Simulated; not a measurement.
Reactions of C2H2ClIO, SMILES `ClC1(I)CO1`.

Computed with an electronic-structure code on PBE0-D4/def2-TZVP structures; ΔE is electronic, products minus reactants. CCSD(T)/CBS is the MP2 limit (def2-TZVPP, def2-QZVPP) plus CCSD(T) − MP2 in def2-TZVPP, frozen cores. This one scheme is used for every species, atoms too. For atomizations the MP2-based limit and the directly extrapolated one differ by several kJ/mol either way, and by 10 to 25 for some Ge, Se and Sn compounds, so smaller differences from it don't rank the levels. DFT in def2-TZVPP. Open shells (•) are unrestricted, without spin–orbit coupling. Spin–orbit coupling would lower the free atoms: a little for C, Cl, O; strongly for I. Elements past krypton have def2 core potentials. Bonds to Br, I, Te are less sure, by a few kJ/mol each and by 10 to 20 or more in all where they break to atoms, as the def2 sets lack core-valence functions. Scalar relativity is left out up to krypton.

```json
{"reaction": "`ClC1(I)CO1` + H₂Te → `ClC1([TeH])CO1` + HI", "CCSD/CBS(def2) (eV)": "-0.15", "ωB97M-V (eV)": "-0.13", "r2SCAN-D4 (eV)": "-0.11", "CCSD(T)/CBS(def2) (eV)": "-0.14"}
{"reaction": "`ClC1(I)CO1` → 2 C• + Cl• + 2 H• + I• + O•", "CCSD/CBS(def2) (eV)": "24.62", "ωB97M-V (eV)": "25.36", "r2SCAN-D4 (eV)": "25.59", "CCSD(T)/CBS(def2) (eV)": "25.36"}
{"reaction": "`ClC1(I)CO1` + HBr → `BrC1(I)CO1` + HCl", "CCSD/CBS(def2) (eV)": "-0.05", "ωB97M-V (eV)": "-0.02", "r2SCAN-D4 (eV)": "-0.03", "CCSD(T)/CBS(def2) (eV)": "-0.06"}
{"reaction": "`ClC1(I)CO1` + H₂ → `IC1CO1` + HCl", "CCSD/CBS(def2) (eV)": "-0.97", "ωB97M-V (eV)": "-0.89", "r2SCAN-D4 (eV)": "-0.85", "CCSD(T)/CBS(def2) (eV)": "-0.89"}
{"reaction": "`ClC1(I)CO1` + H–F → `FC1(Cl)CO1` + HI", "CCSD/CBS(def2) (eV)": "0.09", "ωB97M-V (eV)": "-0.09", "r2SCAN-D4 (eV)": "-0.08", "CCSD(T)/CBS(def2) (eV)": "0.15"}
```

Largest T1 diagnostic: 0.012, for `ClC1([TeH])CO1`.

Wall times of runs on species here (2 to 8 atoms): PBE0-D4/def2-TZVPP single point (11 runs), 0.05 to 3.5 s each on 2 to 4 threads; B97M-V/def2-TZVPP single point (11 runs), 0.15 to 12 s each on 2 to 4 threads; CCSD(T)/def2-QZVPP single point (6 runs), 0.15 to 6.5 s each on 2 threads; MP2/def2-QZVPP single point (5 runs), 16 to 22 s each on 2 to 4 threads. They ran on various AMD EPYC, Arm Neoverse and Intel Xeon processors (where recorded). Some hosts were shared with other jobs. The program was a development build.
